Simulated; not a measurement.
Reactions of `NCO[SiH2][AlH2]`.

Computed with an electronic-structure code on PBE0-D4/def2-TZVP structures; ΔE is electronic, products minus reactants. CCSD(T)/CBS adds triple-zeta CCSD(T) − MP2 to the extrapolated MP2 energy (def2 sets, frozen cores). This one scheme is used for every species, atoms too. For atomizations the MP2-based limit and the directly extrapolated one differ by several kJ/mol either way, and by 10 to 25 for some Ge, Se and Sn compounds, so smaller differences from it don't rank the levels. Open shells (•) are unrestricted, without spin–orbit coupling. Spin–orbit coupling would lower the free atoms: a little for Al, C, O, Si. One conformer a species, not always the lowest.

**Question.** Order these by ΔE at CCSD(T)/CBS, lowest first. (Best estimate.)
A. `NCO[SiH2][AlH2]` + `OCBCl` → `OC[BH][AlH2]` + `NCO[SiH2]Cl`
B. `NCO[SiH2][AlH2]` + `C=C(N)S` → `NCO[SiH2]N` + `C=[C]([AlH2])S`
C. `NCO[SiH2][AlH2]` + BH₃ → `BCO[SiH2][AlH2]` + NH₃
D. `NCO[SiH2][AlH2]` + `BCBN` → `B[CH]([AlH2])BN` + `NCO[SiH3]`
E. `NCO[SiH2][AlH2]` + NH₃ → `NCN` + `O[SiH2][AlH2]`
F. `NCO[SiH2][AlH2]` + `[SiH3]N[SiH3]` → `[AlH2][N]([SiH3])[SiH3]` + `NCO[SiH3]`
G. `NCO[SiH2][AlH2]` + `ClCCl` → `[AlH2][CH2]Cl` + `NCO[SiH2]Cl`
H. `NCO[SiH2][AlH2]` → Al• + C• + 8 H• + N• + O• + Si•

**Answer.** G (-1.95 eV), B (-1.45 eV), F (-1.25 eV), D (-0.70 eV), C (-0.47 eV), E (+0.02 eV), A (+0.13 eV), H (+44.13 eV).

Largest T1 diagnostic: 0.018, for Al•.

Wall times of runs on species here (4 to 13 atoms): PBE0-D4/def2-TZVP relaxation (19 runs), 2 s to 1.7 min each; PBE0-D4/def2-TZVP vibrational analysis (17 runs), 3.5 s to 2.8 min each. They ran on 2 to 4 threads of various AMD EPYC, Arm Neoverse and Intel Xeon processors (where recorded). Some hosts were shared with other jobs. The program was a development build.
